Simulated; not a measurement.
Polarisabilities and homonuclear dispersion coefficients (atomic units). Level of theory: scalar-relativistic Kohn-Sham, exchange-only LDA, spin-polarised, spherical densities, finite nucleus; open shells are filled with parallel spins first (spin-orbit coupling, left out, can overturn this in heavy ions); Fermi nuclear charge, rms radius of each element as measured or else 0.836 A^(1/3) + 0.57 fm (a radial shooting solver on a logarithmic mesh with Libxc functionals). Response by self-consistent Sternheimer equations with the Hartree and adiabatic exchange-only LDA kernel, the relativistic mass of each level held fixed and spin-orbit coupling left out. For heavy and open-shell atoms this level of theory can miss by tens of per cent. "Uncoupled" leaves out the induced potential. Quadrupole and octupole values are given only where no p, d or f shell is open.

\begin{tabular}{lrrrrrrrr}
species & configuration & alpha1 (bohr^3) & alpha1, uncoupled & alpha2 (bohr^5) & alpha3 (bohr^7) & C6 & C8 & recommended alpha1 \\ \hline
Os & [Xe] 4f14 5d6 6s2 & 58.12 & 118.7 & - & - & 656.3 & - & 57 +/- 3 \\
Xe+ & [Kr] 4d10 5s2 5p5 & 18.92 & 31.72 & - & - & 166.4 & - & - \\
Be2+ & [He] & 0.05726 & 0.06049 & 0.01847 & 0.01489 & 0.01272 & 0.02278 & - \\
Cd+ & [Kr] 4d10 5s1 & 22.59 & 36.11 & 115.1 & 1288 & 136.0 & 3939 & - \\
Sb & [Kr] 4d10 5s2 5p3 & 52.36 & 79.37 & - & - & 587.4 & - & 43 +/- 2 \\
\end{tabular}

Recommended values: Schwerdtfeger and Nagle, table of static dipole polarisabilities (2023 update), measured or computed.

Run times: 5 timed runs behind this took 0.2 to 4.2 s of wall time each (median 3.2 s), on one thread (processor not recorded).
